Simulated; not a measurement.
A nudged elastic band was laid between two geometries of CH6AlNO2Si (12 atoms, charge 0, multiplicity 1).

Level of theory: RKS PBE-D4/6-31G*.

```json
{
 "movable images": "5",
 "climbing image": "yes",
 "spring": "5.0 eV/Å²",
 "optimiser": "quadratic models (default)",
 "start path": "through a guess of the saddle point",
 "force threshold": "0.03 eV/Å",
 "iteration limit": "60",
 "end points": "relaxed"
}
```

First end point:

```xyz
12
Properties=species:S:1:pos:R:3
O 0.760 2.399 1.738
Al 0.421 0.961 0.843
N -0.759 0.758 -0.511
C -0.889 -0.551 -1.151
O -0.272 -1.603 -0.415
Si 1.050 -1.343 0.629
H 0.281 3.225 1.552
H -1.374 1.451 -0.941
H -1.959 -0.827 -1.251
H -0.447 -0.536 -2.173
H 2.366 -1.665 -0.040
H 0.897 -2.323 1.756
```

Last end point:

```xyz
12
Properties=species:S:1:pos:R:3
O 0.726 2.316 1.048
Al 0.006 0.898 0.356
N -1.574 1.264 -0.556
C -1.049 1.239 -1.770
O -0.292 -2.228 -0.566
Si 0.650 -1.438 0.597
H 1.650 2.268 1.354
H -2.558 1.536 -0.480
H -0.108 -3.183 -0.652
H 0.078 0.902 -1.638
H 2.130 -1.640 0.355
H 0.418 -1.990 1.986
```

(1) What changes between the two ends?

(2) Give the energies along the band, and the barrier.

(3) What is the geometry of the highest image?

The band took 36 iterations and about 17 core-minutes.

Answers

(1) Bonds broken: C4–O5, C4–H9. Bonds formed: O5–H9.

(2) It converged. The highest image is number 3 of 0 to 6, 2.25 eV above the first end and 0.23 eV above the last; the last end lies 2.02 eV above the first. Neighbouring images differ by up to 2.0 eV, so the band resolves the path poorly. A vibrational analysis at the climbing image gives one clearly imaginary mode, 884i cm⁻¹: a first-order saddle point. The orbitals stay closed-shell, which can raise the energy where a bond breaks towards radicals; this wasn't checked here.

```tsv
image	path coordinate (Å)	energy (eV)	C4–O5 (Å)	C4–H9 (Å)	O5–H9 (Å)
0	0.00	0.00	1.42	1.11	2.04
1	1.49	0.11	1.46	1.10	2.05
2	2.98	0.25	1.48	1.10	2.03
3	4.47	2.25	2.38	1.39	1.17
4	6.85	2.02	4.13	3.90	0.98
5	9.23	2.02	3.87	4.69	0.98
6	11.61	2.02	3.75	4.66	0.98
```

(3) 
```xyz
12
Properties=species:S:1:pos:R:3
O 0.738 2.568 0.855
Al 0.107 0.963 0.729
N -1.516 0.798 -0.280
C -1.052 0.188 -1.367
O -0.098 -1.910 -0.786
Si 0.780 -1.425 0.541
H 1.661 2.681 1.148
H -2.414 0.423 0.051
H -0.832 -1.179 -1.327
H -0.029 0.592 -1.625
H 2.266 -1.541 0.309
H 0.466 -2.214 1.786
```

The run took 8.6 min on 2 threads of Intel(R) Xeon(R) Platinum 8259CL CPU @ 2.50GHz (Skylake/Cascade Lake), on a shared host, peak memory 0.18 GiB.
